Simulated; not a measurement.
`CC#[C][Zn][Cl]`, relaxed with RKS PBE0-D4/def2-TZVP from a GFN2-xTB geometry. The force threshold is 0.005 eV/Å; the program also tests the step.

The species carries charge 0 and has multiplicity 1.

Start:

```xyz
8

C    -1.355   -1.078   -0.374
C    -0.262   -0.187   -0.058
C     0.651    0.554    0.200
Zn    2.106    1.714    0.605
Cl    3.759    2.914    0.993
H    -2.180   -0.512   -0.804
H    -1.022   -1.826   -1.092
H    -1.697   -1.578    0.531
```

| step | energy (eV) | largest force (eV/Å) | largest move (Å) |
| --- | --- | --- | --- |
| 1 | -64089.3894 | 1.392 | 0.000 |
| 2 | -64089.4208 | 0.372 | 0.020 |
| 3 | -64089.4266 | 0.059 | 0.023 |
| 4 | -64089.4268 | 0.013 | 0.006 |
| 5 | -64089.4269 | 0.002 | 0.014 |
| 6 | -64089.4269 | 0.001 | 0.006 |

End:

```xyz
8

C    -1.347   -1.066   -0.369
C    -0.237   -0.187   -0.065
C     0.693    0.548    0.190
Zn    2.111    1.670    0.578
Cl    3.715    2.939    1.017
H    -2.182   -0.504   -0.795
H    -1.051   -1.832   -1.089
H    -1.703   -1.569    0.534
```

Run time 24 s (4 threads of an Arm Neoverse V2 on a shared host); peak host memory 0.55 GiB.
